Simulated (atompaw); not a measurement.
**protactinium (Pa): PAW (atompaw) pseudisation with PBEsol, scalar-relativistic reference atom.**

atompaw 4.2.0.5 input, output lines left out:

```
Pa 91
GGA-PBESOL scalarrelativistic loggrid 2001 logderivrange -3 5 201
7 7 6 5 0 0
7 0 0
7 1 0
6 2 1
5 3 2
0 0 0
c
c
c
c
c
c
v
c
c
c
c
c
v
c
c
c
v
c
v
3
3.00 2.30 2.65 2.40
y
0.3
n
y
-0.05
n
y
0.5
n
y
-0.35
n
custom polynom gramschmidtortho sinc
4 0 troulliermartins
3.00
2.90
3.00
3.00
3.00
3.00
0.40
3.00
```

All-electron outer shells of the reference configuration (PBEsol, scalar-relativistic, ld1.x):

```tsv
shell	level (eV)	outermost node (bohr)	outermost maximum (bohr)
6s	-58.60	0.80	1.39
6p	-35.22	0.91	1.65
5f	-15.10	0.45	1.11
7s	-14.54	1.78	3.24
6d	-13.98	1.10	2.34
7p	-9.84	2.19	4.16
```

(1) Does the generator finish with these settings?

## Answers

(1) No. atompaw 4.2.0.5 stopped with "atompaw: The overlap operator has at least one negative eigenvalue!": the overlap operator built from these waves and projectors is not positive definite. The 5f radius of 0.40 bohr lies inside the outermost node of the all-electron wave at 0.45 bohr.

Time and hardware: the atompaw run behind this lasted 23 s of wall time on one thread (processor not recorded).
